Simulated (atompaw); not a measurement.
How hard is this Hf (Z = 72) PAW (atompaw) potential?

| Item | Value |
| --- | --- |
| Element | hafnium (Hf) |
| Generator | atompaw 4.2.0.5 |
| Type | PAW |
| Functional | LDA (PW92) |
| Relativity | scalar-relativistic |
| Frozen core | [Kr] 4d10 4f14 |
| Valence charge | 12 |
| Reference configuration | 5s2 5p6 5d2 6s2 6p0 |
| Partial waves | 5s (bound); 6s (bound); 5p (bound); 6p (bound, empty); 5d (bound); 5d channel at 8.5 Ry |
| Local potential | bessel scheme, radius 2.10 bohr |
| Core correction | smooth core density matched at 2.45 bohr |
| Augmentation charge | gaussian compensation charge, radius 2.45 bohr; PAW radius 2.95 bohr; waves and projectors: bloechl |

The pseudo-atom Hamiltonian at the reference potential is diagonalised in spherical Bessel functions j_l(qr) that vanish at 20 bohr, with q² up to the cutoff. All-electron valence levels (Ry): 5s -4.9373, 6s -0.3867, 5p -2.6250, 6p -0.1077, 5d -0.2110.

Problem. How do the lowest levels (Ry) of each channel move with the cutoff, and are there ghosts?

Solution.

```csv
cutoff (Ry),s #1,s #2,s #3,p #1,p #2,d #1,f #1,Σ f·Δε (mRy)
8,-4.8587,-0.3625,0.0032,-2.5014,-0.0791,-0.1239,0.1050,1121.5
12,-4.9263,-0.3842,0.0007,-2.5994,-0.0979,-0.1913,0.1050,219.8
15,-4.9337,-0.3862,0.0004,-2.6195,-0.1051,-0.2064,0.1050,50.6
21,-4.9371,-0.3867,0.0004,-2.6245,-0.1075,-0.2109,0.1050,3.6
25,-4.9372,-0.3867,0.0004,-2.6249,-0.1076,-0.2109,0.1050,0.7
35,-4.9372,-0.3867,0.0004,-2.6250,-0.1077,-0.2109,0.1050,0.0
400,-4.9372,-0.3867,0.0004,-2.6250,-0.1077,-0.2109,0.1050,0.0
```

Result: no extra level below or beside the all-electron valence levels (s, p, d, f tested); 10 mRy is reached at 21 Ry and 1 mRy at 25 Ry.

Cost: the atompaw run behind this took 32 s on one thread (processor not recorded).
